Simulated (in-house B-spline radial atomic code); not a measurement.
A calculation on Ni VII (Ni6+): its settings, and results tabulated from the run. Level of theory: Dirac-Kohn-Sham B97-1, spherical fractional occupations, Fermi nucleus of rms radius 3.7757 fm; calculated with a B-spline radial code for spherical atoms.

Command:
```bash
python run_scf.py task.json out
```
Settings (nuclear radius in fm, mass in u):
```
Z                28
configuration    [Ar] 3d4
hamiltonian      dirac
method           b97_1
spin_polarised   False
nucleus          fermi
rms_radius       3.7757
atomic_mass      57.93534
speed_of_light   137.035999084
```

Output (hartree, bohr):
```
 radial grid: 65 intervals, B-splines of order 8, outer radius 10.2985 bohr

 iter        energy (Eh)    residual
    1       -1492.747876    9.59e-01
    2       -1505.049825    5.24e-01
    3       -1508.827046    1.53e-01
    4       -1509.180585    4.55e-02
    5       -1509.197376    2.06e-02
    6       -1509.204865    8.76e-04
    7       -1509.204875    3.44e-05
    8       -1509.204875    3.38e-07
    9       -1509.204875    1.51e-08

 total energy                     -1509.20487
 kinetic                            1533.9023
 electron-nucleus                  -3529.0826
 Hartree                             545.4536
 exact exchange                      -12.0452
 exchange-correlation                -47.4331

 first-order corrections (not in the total)
   Gaunt                             0.6630
   retardation                      -0.0598
   frequency dependence             -0.0018
   self-energy                       0.4416
   Uehling                          -0.0390
   Wichmann-Kroll                    0.0003
   recoil                            0.0109

 orbital      occ     eigenvalue          <r>       <r^2>       <1/r>       r_max    small
 1s1/2      2.000      -307.7001    0.0540884  0.00393549     28.0913      0.0354  1.02e-02
 2s1/2      2.000       -41.2033     0.244351   0.0705051     6.10624      0.2045  1.91e-03
 2p1/2      2.000       -36.4819     0.212957   0.0557312      6.0493      0.1631  1.89e-03
 2p3/2      4.000       -35.8382     0.216151   0.0572823     5.92464      0.1658  1.86e-03
 3s1/2      2.000        -8.4600     0.709864    0.577553     2.00494      0.6287  4.58e-04
 3p1/2      2.000        -6.9663     0.724255    0.610843     1.89846      0.6264  4.21e-04
 3p3/2      4.000        -6.8731     0.731924    0.623576     1.87111      0.6333  4.15e-04
 3d3/2      1.600        -4.3346     0.759364    0.698599     1.64262      0.5803  3.29e-04
 3d5/2      2.400        -4.3217     0.761828    0.702922     1.63635      0.5822  3.28e-04

 Slater integrals (Eh)
   F0(3p1/2,3p1/2)               1.244698
   F0(3p1/2,3p3/2)               1.238061
   G2(3p1/2,3p3/2)               0.624242
   F0(3p1/2,3d3/2)               1.217205
   G1(3p1/2,3d3/2)               0.719174
   F0(3p1/2,3d5/2)               1.215241
   G3(3p1/2,3d5/2)               0.446687
   F0(3p3/2,3p3/2)               1.231555
   F2(3p3/2,3p3/2)               0.621725
   F0(3p3/2,3d3/2)               1.210659
   F2(3p3/2,3d3/2)               0.588609
   G1(3p3/2,3d3/2)               0.712332
   G3(3p3/2,3d3/2)               0.443648
   F0(3p3/2,3d5/2)               1.208729
   F2(3p3/2,3d5/2)               0.588057
   G1(3p3/2,3d5/2)               0.712323
   G3(3p3/2,3d5/2)               0.443614
   F0(3d3/2,3d3/2)               1.201026
   F2(3d3/2,3d3/2)               0.582712
   F0(3d3/2,3d5/2)               1.199055
   F2(3d3/2,3d5/2)               0.581921
   G2(3d3/2,3d5/2)               0.581241
   G4(3d3/2,3d5/2)               0.367401
   F0(3d5/2,3d5/2)               1.197094
   (list cut)
```

Cost of the run: 1.7 s on 1 thread of Arm Neoverse V1, with other jobs on the host.

For the Dirac Hamiltonian the kinetic term is c α·p + (β - 1)c².

Caution: exact exchange at fractional occupations of open shells leaves self-interaction of up to several eV.
